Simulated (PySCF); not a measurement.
# PBE0 on Am⁵⁷⁺ (americium, charge +57)

Configuration: [Kr] 4d2, high-spin 3F determinant. Calculation: PySCF 2.14, in an uncontracted even-tempered set (18 s from 8.6 bohr⁻², ratio 2.5; 14 p from 11 bohr⁻², ratio 2.5; 8 d from 11 bohr⁻², ratio 2.5; 4 f from 45 bohr⁻², ratio 2.7; 3 g from 68 bohr⁻², ratio 2.7); the spin-free X2C one-electron Hamiltonian (Gaussian nucleus).

```
Total energy                : -27847.21 hartree
One-electron energy         : -32589.42 hartree
Hartree (Coulomb) energy    : 5126.87 hartree
Exchange-correlation energy : -384.66 hartree
⟨S²⟩                        : 2.0001
⟨L²⟩                        : 12.001
Sum of ⟨r⟩                  : 5.782 bohr
Sum of ⟨r²⟩                 : 1.384 bohr²
Time after the integrals    : of the order of 5 core-seconds
```

```csv
shell,electrons,mean orbital energy (hartree),spread (hartree),"rms radius, mean of both spins (bohr)"
1s α,1,-4714.11619,0,0.0145
1s β,1,-4714.11325,0,0.0145
2s α,1,-989.13550,0,0.0589
2s β,1,-988.98359,0,0.0589
2p α,3,-840.26933,0,0.0559
2p β,3,-840.12508,0,0.0559
3s α,1,-336.55232,0,0.149
3s β,1,-336.48034,0,0.149
3p α,3,-294.85142,0,0.153
3p β,3,-294.76889,0,0.153
3d α,5,-258.63140,0.08992,0.140
3d β,5,-258.48871,0.10127,0.140
4s α,1,-158.12278,0,0.299
4s β,1,-157.74077,0,0.299
4p α,3,-142.63533,0,0.316
4p β,3,-142.23377,0,0.316
4d α,2,-128.55453,0,0.314
```

Spin-orbit coupling is strong in this species (close to jj coupling), so the high-spin LS determinant is a model state, not a physical level.

Densities and radii are taken from the X2C orbitals without a picture-change correction, which distorts them close to the nucleus.
